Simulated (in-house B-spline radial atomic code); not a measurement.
Ionisation energies with and without relativity, with size and susceptibility from the Dirac run. Dirac energy differences include first-order Breit, QED and recoil terms. NIST's values go from ground level to ground level; the uncertainty of those that are theory runs from under 0.1 % in few-electron ions to several per cent in heavy many-electron ones. Computed with an all-electron radial atomic-structure program (B-spline basis): non-relativistic Hartree-Fock and Dirac-Hartree-Fock, averages of the configuration (point nuclei without relativity, finite nuclei with it).

```
 ion  configuration  configuration after  ionisation non-relativistic (eV)  ionisation Dirac Breit and QED (eV)  tabulated value (eV)    tabulated kind  radius at density 0.001 (bohr)  diamagnetic susceptibility (10⁻⁶ cm³/mol)
Mn4+       [Ar] 3d3             [Ar] 3d2                             70.27                                69.93                 72.41    semi-empirical                           2.498                                    -8.6691
Tc4+       [Kr] 4d3             [Kr] 4d2                             55.92                                55.30                    57  tabulated theory                           3.021                                    -17.671
Re4+  [Xe] 4f14 5d3        [Xe] 4f14 5d2                             52.81                                51.45                  51.9  tabulated theory                           3.172                                    -25.312
Bh4+  [Rn] 5f14 6d3        [Rn] 5f14 6d2                             49.21                                46.84                    49    semi-empirical                           3.416                                    -37.171
```

Run times: 16 timed runs behind this took 0.04 to 1.9 s of wall time each (median 0.62 s), on one thread (processor not recorded).
